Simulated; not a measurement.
Values are calculated unless marked as measured or tabulated.
The thallium ion Tl47+, configuration [Ar] 3d10 4s2 4p3 4d1 (not the ground configuration).

Code: a radial shooting solver on a logarithmic mesh with Libxc functionals. Model: Dirac Kohn-Sham, AM05, spin-unpolarised, spherical densities, finite nucleus; open shells fill j = l - 1/2 first; Fermi nuclear charge, rms radius 5.4759 fm.

Energy parts (eV):
total: -509226.14
kinetic: 596003.39
electron-nucleus: -1198146.55
Hartree: 100426.21
exchange-correlation: -7509.19

Orbitals (lengths in bohr, moments of r in powers of bohr):
orbital  occ.  eigenvalue (eV)      <r>       <r^4>      <r^2>
1s1/2       2        -87787.83  0.01633   3.768e-07  0.0003695
2s1/2       2        -17587.09  0.06803  0.00005394   0.005541
2p1/2       2        -16993.66  0.05584  0.00003182   0.003903
2p3/2       4        -14925.76  0.06459  0.00005051   0.005079
3s1/2       2        -5922.011   0.1746    0.001831    0.03495
3p1/2       2        -5659.446   0.1648    0.001574    0.03166
3p3/2       4        -5183.257   0.1799    0.002170    0.03749
3d3/2       4        -4757.879   0.1559    0.001389    0.02837
3d5/2       6        -4654.840   0.1604    0.001528    0.02993
4s1/2       2        -2815.653   0.3497     0.02631     0.1378
4p1/2       2        -2701.279   0.3451     0.02575     0.1351
4p3/2       1        -2543.637   0.3668     0.03253     0.1524
4d3/2       1        -2364.026   0.3530     0.02962     0.1427
4d5/2       0        -2329.994   0.3590     0.03152     0.1474
5s1/2       0        -1639.738   0.5909      0.2043     0.3908
5p1/2       0        -1584.329   0.5916      0.2090     0.3936
5p3/2       0        -1513.379   0.6200      0.2508     0.4319

The highest occupied level is 4d3/2 at -2364.0 eV. Summed over all electrons, <r^2> = 1.457 bohr^2, which gives a Langevin (diamagnetic) susceptibility term of -1.15 x 10^-6 cm^3/mol.

Run time: the calculation behind this took 0.1 s of wall time on one thread (processor not recorded).
